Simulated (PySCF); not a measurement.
Al(F)2(Cl)(OH2) (AlClF2H2O), SMILES O.[F][Al]([F])[Cl] (of its parts, which are bonded in the computed structure), neutral, multiplicity 1.

Geometry: PBE0-D3(BJ)/def2-SVP.

Level of theory: TDA-CAM-B3LYP/def2-SVPD (PySCF).

Vertical excitations. Isolated molecule, no solvent. State labels are in the subgroup Cs.

Computed lowest excited states:
```tsv
state	symmetry	energy (eV)	λ (nm)	f	main pairs
S1	A"	7.45	166	0.033	HOMO→LUMO 86 %
S2	A'	7.54	164	0.043	HOMO−1→LUMO 86 %
S3	A"	8.58	144	0.020	HOMO→LUMO+1 77 %
S4	A'	8.77	141	0.043	HOMO−1→LUMO+1 65 %, HOMO−2→LUMO 14 %
S5	A'	8.96	138	0.151	HOMO−2→LUMO 66 %, HOMO−1→LUMO+1 12 %
S6	A'	9.23	134	0.113	HOMO−4→LUMO 75 %
S7	A"	9.24	134	0.030	HOMO−3→LUMO 87 %
S8	A"	9.40	132	0.006	HOMO−5→LUMO 81 %
S9	A"	9.53	130	0.029	HOMO→LUMO+3 57 %, HOMO→LUMO+4 21 %
S10	A'	9.61	129	0.012	HOMO−1→LUMO+3 37 %, HOMO→LUMO+2 27 %, HOMO−1→LUMO+4 13 %, HOMO→LUMO+6 11 %
T1	A"	7.26	171	0	HOMO→LUMO 76 %, HOMO→LUMO+1 14 %
T2	A'	7.34	169	0	HOMO−1→LUMO 76 %, HOMO−1→LUMO+1 14 %
T3	A'	8.39	148	0	HOMO−1→LUMO+1 60 %, HOMO−1→LUMO 14 %, HOMO−1→LUMO+4 10 %
T4	A"	8.43	147	0	HOMO→LUMO+1 67 %, HOMO→LUMO 16 %
```
Triplets are in the Tamm–Dancoff approximation.
